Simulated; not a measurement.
Results of a calculation; reference values are marked as such.
Species: the nickel ion Ni3+. Configuration: [Ar] 3d5 4d2 (not the ground configuration). Level of theory: scalar-relativistic Kohn-Sham, PBE, spin-polarised, spherical densities, point nucleus; open shells are filled with parallel spins first (a radial shooting solver on a logarithmic mesh with Libxc functionals).

Normalised radial functions P(r) = r R(r), r in bohr:

```
   r/bohr * 3s up (the largest magnitude, 1.3, reaches the edge; | marks zero)
 0.002346                             | *
 0.003079                             | *
 0.004042                             |  *
 0.005263                             |  *
 0.006908                             |   *
 0.009067                             |    *
   0.0119                             |     *
  0.01562                             |      *
   0.0205                             |       *
   0.0267                             |       *
  0.03505                             |       *
    0.046                             |     *
  0.06038                             |  *
  0.07925                           * |
    0.104                     *       |
   0.1355                *            |
   0.1778              *              |
   0.2334                   *         |
   0.3063                             |*
   0.4021                             |              *
   0.5278                             |                        *
   0.6927                             |                          *
    0.902                             |                    *
    1.184                             |          *
    1.554                             |   *
     2.04                             |*
    2.677                             *
    3.514                             *
    4.576                             *
    6.007                             *
    7.884                             *
```

3s up: eigenvalue -178.44 eV, 2 radial nodes at r = 0.0703, 0.300 bohr, <r> = 0.720 bohr, 90 % of the charge inside 1.07 bohr.

Cost: the run behind this needed 0.15 s (wall time) on one thread (processor not recorded).
